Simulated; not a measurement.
Am4+, configuration [Rn] 5f4 6d1 (not the ground configuration).

Method: scalar-relativistic Kohn-Sham, exchange-only r2SCAN, spin-polarised, spherical densities, finite nucleus; open shells are filled with parallel spins first (spin-orbit coupling, left out, can overturn this in heavy ions); meta-GGA in the generalised Kohn-Sham scheme; Fermi nuclear charge, rms radius 5.9048 fm; computed with a radial shooting solver on a logarithmic mesh with Libxc functionals.

Energy parts (hartree):
| part | energy |
|---|---|
| total | -30360.6780 |
| kinetic | 36161.2063 |
| electron-nucleus | -77112.1124 |
| Hartree | 11083.0644 |
| exchange | -492.8362 |

Orbitals (lengths in bohr, moments of r in powers of bohr; r(90%) holds 90 % of the orbital's charge):
orbital  occ.  eigenvalue (hartree)  r(90%)       <r^4>
1s up       1             -4615.321  0.0242   1.651e-07
1s down     1             -4615.321  0.0242   1.651e-07
2s up       1             -876.6187  0.0854  0.00002223
2s down     1             -876.6174  0.0854  0.00002223
2p up       3             -720.5356  0.0840  0.00002092
2p down     3             -720.5344  0.0840  0.00002091
3s up       1             -225.6069   0.207   0.0007810
3s down     1             -225.5789   0.207   0.0007808
3p up       3             -182.4584   0.218   0.0009554
3p down     3             -182.4290   0.218   0.0009552
3d up       5             -146.6606   0.206   0.0007426
3d down     5             -146.6377   0.206   0.0007424
4s up       1             -60.26019   0.434     0.01548
4s down     1             -60.24588   0.434     0.01549
4p up       3             -46.12474   0.474     0.02180
4p down     3             -46.11516   0.474     0.02180
4d up       5             -32.43453   0.502     0.02721
4d down     5             -32.42236   0.502     0.02718
4f up       7             -18.19107   0.515     0.02986
4f down     7             -18.16616   0.515     0.02974
5s up       1             -15.03370   0.885      0.2715
5s down     1             -14.94259   0.882      0.2682
5p up       3             -10.61307    1.00      0.4441
5p down     3             -10.48902   0.999      0.4388
5d up       5              -6.03345    1.19      0.8603
5d down     5              -5.88244    1.18      0.8551
5f up       4              -1.80242    1.78       4.415
5f down     0              -1.64122    1.81       4.665
6s up       1              -3.57364    1.90       5.673
6s down     1              -3.43833    1.91       5.895
6p up       3              -2.41658    2.28       11.76
6p down     3              -2.30319    2.30       12.18
6d up       1              -1.28865    3.14       41.17
6d down     0              -1.18022    3.17       43.17
7s up       0              -1.16654    4.05       117.6
7s down     0              -1.05832    4.20       134.4
7p up       0              -0.87559    4.92       258.8

The highest occupied level is 6d up at -35.066 eV. The configuration is held as typed, so some empty levels lie below it. The spin density at the nucleus is -34.07 e/bohr^3 (1s 0.14, 2s -2.46, 3s -21.83, 4s 29.45, 5s -97.04, 6s 57.67). Summed over all electrons, <r^2> = 49.21 bohr^2, which gives a Langevin (diamagnetic) susceptibility term of -39 x 10^-6 cm^3/mol. Spin moment in Bohr magnetons: 5.

The run behind this took 0.29 s (wall time) on one thread (processor not recorded).
